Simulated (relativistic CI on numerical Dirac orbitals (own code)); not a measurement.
Charge states of mendelevium

Method of calculation: Dirac-Coulomb-Breit CI, separate exchange-only KLI orbitals for each configuration, QED by a radiative potential, valence Slater integrals scaled by 0.9 (own radial code, finite nucleus).

Each species is treated in one configuration, given outside its closed core. Radial values are for the open shell of highest l, unscaled and averaged over j; ζ includes the Breit term. Labels give the leading LS character, summed over repeated terms.

```tsv
Ion	Configuration	Its lowest level	LS weight (%)	F² (cm⁻¹)	F⁴ (cm⁻¹)	g_J	g√(J(J+1))	⟨r⟩ (bohr)	⟨r²⟩ (bohr²)
Md75+	3d⁸	³F4	83	866800	559400	1.183	5.29	0.1175	0.01602
Md76+	3d⁷	⁴F9/2	51	872100	563000	1.187	5.90	0.1169	0.01584
Md77+	3d⁶	J = 4 (mixed)	43	877400	566600	1.191	5.32	0.1163	0.01566
Md78+	3d⁵	J = 5/2 (mixed)	29	882700	570200	1.198	3.55	0.1156	0.01549
Md79+	3d⁴	³P0	62	888000	573800		0.00	0.115	0.01532
Md80+	3d³	J = 3/2 (mixed)	44	893200	577400	0.753	1.46	0.1144	0.01515
Md81+	3d²	³F2	69	898400	580900	0.764	1.87	0.1138	0.01499
Md82+	3d	?	?	?	?	?	?	?	?
Md83+	3s²3p⁶	¹S0	100				0.00		
Md84+	3s²3p⁵	²P°3/2	100			1.306	2.53	0.1232	0.01777
Md85+	3s²3p⁴	³P2	67	773500		1.309	3.21	0.1228	0.01764
Md86+	3s²3p³	J = 3/2 (mixed)	50	776100		1.311	2.54	0.1223	0.01751
Md87+	3s²3p²	³P0	67	778700			0.00	0.1219	0.01739
Md88+	3s²3p	²P°1/2	100			0.625	0.54	0.1214	0.01726
Md89+	3s²	¹S0	100				0.00		
Md90+	3s	²S1/2	100			1.961	1.70	0.1185	0.01619
Md91+	2s²2p⁶	¹S0	100				0.00		
Md92+	2s²2p⁵	²P°3/2	100			1.265	2.45	0.04539	0.002568
Md93+	2s²2p⁴	³P2	67	2.004e+06		1.266	3.10	0.04516	0.002542
Md94+	2s²2p³	J = 3/2 (mixed)	50	2.014e+06		1.268	2.46	0.04494	0.002516
Md95+	2s²2p²	³P0	67	2.025e+06			0.00	0.04472	0.002491
Md96+	2s²2p	²P°1/2	100			0.558	0.48	0.04451	0.002466
Md97+	2s²	¹S0	100				0.00		
Md98+	2s	²S1/2	100			1.893	1.64	0.04686	0.002668
```

(1) Fill in the row of Md82+.

## Answers

(1) Its lowest level ²D3/2; LS weight (%) 100; g_J 0.773; g√(J(J+1)) 1.50; ⟨r⟩ (bohr) 0.1133; ⟨r²⟩ (bohr²) 0.01483.

Cost: 24 timed runs behind this needed 0.04 to 0.07 s of wall time each (median 0.05 s), on one thread (processor not recorded).
